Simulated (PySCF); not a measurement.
The multiplicity was assumed; other spin states weren't computed.

Delta-SCF ions had no search for a lower state. 

**As4Se6 (charge 0, multiplicity 1)**

Calculation: PBE-D3(BJ)/def2-SVP // B3LYP-D3(BJ)/def2-SVP run with PySCF.

| Quantity | Value |
|---|---|
| HOMO | -5.89 eV |
| dipole moment | 0.01 D |
| LUMO | -3.42 eV |
| HOMO–LUMO gap | 2.47 eV |
| vertical ionisation energy (Delta-SCF) | 7.93 eV |
| total energy | -23346.8377 Ha |
| cost | very roughly 30 core-minutes |

```xyz
10

As     1.4331     1.4242     1.4196
As     1.4182    -1.4294    -1.4293
As    -1.4279     1.4271    -1.4219
As    -1.4234    -1.4219     1.4317
Se     2.7326    -0.0034    -0.0108
Se     0.0027     2.7326     0.0000
Se     0.0083     0.0033     2.7326
Se    -2.7326     0.0017     0.0061
Se    -0.0025    -2.7326     0.0046
Se    -0.0085    -0.0014    -2.7326
```
